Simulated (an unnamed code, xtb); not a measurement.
**Relative energy of two structures of CH3ClF3MoN**

We compare X, a singlet given by its coordinates, with Y, `C[N]=[Mo]([F])([F])([F])[Cl]`, a singlet. Both are isolated molecules in the gas phase, relaxed with PBE0-D4/def2-SVP.

X (Å):

| atom | x (Å) | y (Å) | z (Å) |
| --- | --- | --- | --- |
| C | 0.2667 | -1.7251 | 0.2955 |
| Cl | 1.8505 | 2.0606 | -0.8680 |
| F | 0.9264 | -0.4876 | 0.1746 |
| F | -1.0630 | 3.1509 | -0.1642 |
| F | -1.0157 | 0.7143 | 1.2995 |
| Mo | -0.2674 | 1.4984 | -0.2168 |
| N | -0.9609 | 0.7803 | -1.4845 |
| H | -0.4712 | -1.6335 | 1.1010 |
| H | 1.0351 | -2.4707 | 0.5320 |
| H | -0.2175 | -1.9386 | -0.6662 |

Close contacts (Å): C1–F3 1.41, Cl2–Mo6 2.29, F3–Mo6 2.35, F4–Mo6 1.83, F5–Mo6 1.86, Mo6–N7 1.61, C1–H8 1.10, C1–H9 1.10, C1–H10 1.10.

Y (Å):

```xyz
10

C    -0.3226    0.8869   -0.2156
Cl   -0.9346   -0.3795    3.7101
F     0.5801   -2.2158    2.0417
F    -1.3603   -2.9097    0.5826
F    -2.9026   -1.3154    1.7890
Mo   -1.0581   -1.4360    1.6684
N    -0.6617   -0.1958    0.6225
H    -1.1507    1.0989   -0.9110
H     0.5870    0.6483   -0.7901
H    -0.1342    1.7796    0.4038
```

Q: Estimate which is lower in electronic energy at CCSD(T)/def2-SVP + ΔMP2/def2-TZVPP, and by roughly how much.

A: The CCSD(T)/def2-SVP + ΔMP2/def2-TZVPP calculation puts structure Y lower, by 21.3 kcal/mol.

Level by level:

```
                             level          geometry  E(Y) − E(X) (kcal/mol)  departure from the last row (kcal/mol)  job, with rough time for the two
                          GFN2-xTB          GFN2-xTB                     −88.5                                   −67.2                      optimisation
                         HF/STO-3G          GFN2-xTB                     −20.3                                    +1.0               single point, 2.4 s
                r2SCAN-D4/def2-SVP          GFN2-xTB                     −35.2                                   −13.9                 single point, 9 s
                  PBE0-D4/def2-SVP  PBE0-D4/def2-SVP                     −31.6                                   −10.3             optimisation, 2.1 min
                       HF/def2-SVP  PBE0-D4/def2-SVP                     −13.3                                    +8.0           part of the CCSD(T) run
                      MP2/def2-SVP  PBE0-D4/def2-SVP                     −14.4                                    +7.0           part of the CCSD(T) run
                  CCSD(T)/def2-SVP  PBE0-D4/def2-SVP                     −19.5                                    +1.8                      single point
CCSD(T)/def2-SVP + ΔMP2/def2-TZVPP  PBE0-D4/def2-SVP                     −21.3                                                     single point, 3.6 min
```

The levels shown agree on the order. The largest departure from CCSD(T)/def2-SVP + ΔMP2/def2-TZVPP is that of GFN2-xTB, 67.2 kcal/mol. The last row adds to CCSD(T) the change of the MP2 difference between the two basis sets, here −1.8 kcal/mol.

With thermal terms from frequencies at re-optimised GFN2-xTB minima (ideal gas, soft modes damped towards free rotors, one conformer each, 298.15 K, 1 atm): on the last row, ΔE + ΔZPE = −20.6, ΔH = −21.1, ΔG = −19.8 kcal/mol.

The T1 diagnostic of structure Y is large, so the coupled-cluster value is less sure. The correlated steps freeze 10 core orbitals. Atoms past krypton carry core potentials in the def2 sets, other sets are all-electron and non-relativistic, and no spin–orbit term is included. Codes used: unnamed code, xtb 6.7.1; the last row on 2 threads of Arm Neoverse V2 on a shared host.
